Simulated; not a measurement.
Reactions of CH7GaOSi, SMILES `O[SiH2][CH2][GaH2]`.

Program: an electronic-structure code. Geometries: PBE0-D4/def2-TZVP. ΔE: electronic, gas phase. CCSD(T)/CBS adds triple-zeta CCSD(T) − MP2 to the extrapolated MP2 energy (def2 sets, frozen cores). No spin–orbit coupling; open shells (•) take unrestricted orbitals. For Ga, Ge outer-core shells are correlated without core-valence functions, which leaves a few kJ/mol of doubt a bond. Scalar relativity is left out up to krypton. One conformer a species, not always the lowest. Close contacts that the SMILES don't draw, and that count in the energies: Ga···O 2.24 Å in `O[SiH2][CH2][GaH2]`.

Order these by ΔE at CCSD(T)/CBS, lowest first. (Estimate.)
A. `O[SiH2][CH2][GaH2]` → `[CH2][SiH2]O`• + `[GaH2]`•
B. `O[SiH2][CH2][GaH2]` + `[SH][GeH3]` → `O[SiH2][S][GeH3]` + `[CH3][GaH2]`
C. `O[SiH2][CH2][GaH2]` + `[NH2][AlH][SiH3]` → `[NH2][Al]([SiH3])[SiH2]O` + `[CH3][GaH2]`
D. `O[SiH2][CH2][GaH2]` → `C[SiH](O)[GaH2]`

B (-32.6 kJ/mol), D (+29.8 kJ/mol), C (+51.0 kJ/mol), A (+376.2 kJ/mol).

Largest T1 diagnostic: 0.015, for `[GaH2]`•.

Wall times of runs on species here: PBE0-D4/def2-TZVP vibrational analysis (7 runs), 33 s to 4.6 min each. They ran on 2 to 4 threads of various AMD EPYC and Arm Neoverse processors (where recorded), plus one NVIDIA H100 GPU for one of the runs. Some shared hosts and GPUs; development build.
